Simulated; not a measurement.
Reactions of `N=C(O)[O][InH2]`.

Gas-phase electronic energies from the program, PBE0-D4/def2-TZVP geometries. CBS: MP2 limit from def2 TZ/QZ plus the TZ coupled-cluster correction, frozen cores. This one scheme is used for every species. def2 core potentials past Kr. For Br, I, In outer-core shells are correlated without core-valence functions, which leaves a few kJ/mol of doubt a bond. Scalar relativity is left out up to krypton. One conformer a species, not always the lowest.

(1) Order these by ΔE at CCSD(T)/CBS, lowest first. (An estimate is asked.)
A. `N=C(O)[O][InH2]` + NH₃ → `[NH2][InH2]` + `N=C(O)O`
B. `N=C(O)[O][InH2]` + HI → `[InH2][I]` + `N=C(O)O`
C. `N=C(O)[O][InH2]` + NH₃ → `N=C(N)O` + `[OH][InH2]`
D. `N=C(O)[O][InH2]` + HBr → `N=C(O)Br` + `[OH][InH2]`

Largest T1 diagnostic: 0.017, for `[OH][InH2]`.

## Answers

(1) B (-97.7 kJ/mol), C (+11.4 kJ/mol), A (+41.7 kJ/mol), D (+65.3 kJ/mol).

Wall times of runs on species here: PBE0-D4/def2-TZVP vibrational analysis (10 runs), 3.5 s to 1.8 min each. They ran on 2 threads of AMD EPYC 7R13 or Arm Neoverse V2 (where recorded), plus one NVIDIA H100 GPU for one of the runs. Some shared hosts and GPUs; development build.
